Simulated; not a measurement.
## Telling isomers of CH4FGaSi apart by their spectra

These gas-phase data were calculated for one isomer of CH4FGaSi at PBE0-D3(BJ)/def2-SVP (harmonic, unscaled wavenumbers; equilibrium rotational constants with average atomic masses):

* rotational constants: 7.643, 1.883, 1.554 GHz
* all wavenumbers above 1500 cm⁻¹: 3137, 3064, 2247, 2243

Candidates:

(1) `F[SiH2][CH2][Ga]`, a singlet
(2) `C[Si@H](F)[Ga]`, a singlet

Task: Which candidate do the data belong to?

Result: Candidate (1). 2 modes lie between 2000 and 2380 cm⁻¹, one for each Si–H bond, while (2) has 1.

The same quantities for all candidates:

```
     rotational constants (GHz)  wavenumbers above 1500 cm⁻¹  E above the lowest, PBE0-D3(BJ)/def2-SVP (kcal/mol)
(1)         7.643, 1.883, 1.554       3137, 3064, 2247, 2243                                                  0.0
(2)         6.059, 1.582, 1.346       3161, 3153, 3050, 2141                                                  5.8
```

Harmonic stretches to hydrogen usually lie a few per cent above observed fundamentals. Each candidate is one conformer. Programs: an electronic-structure code.

Timing: 4 timed runs behind this (inputs of 8 atoms) needed 21 to 80 s of wall time each, on 2 threads of Arm Neoverse V1. Launch command: `dft run input.yaml --threads 2 --pin off --max-ram 4350MiB --events-out events.jsonl --progress --plain --runs-dir runs`. The hosts were shared, and the program was a development build.
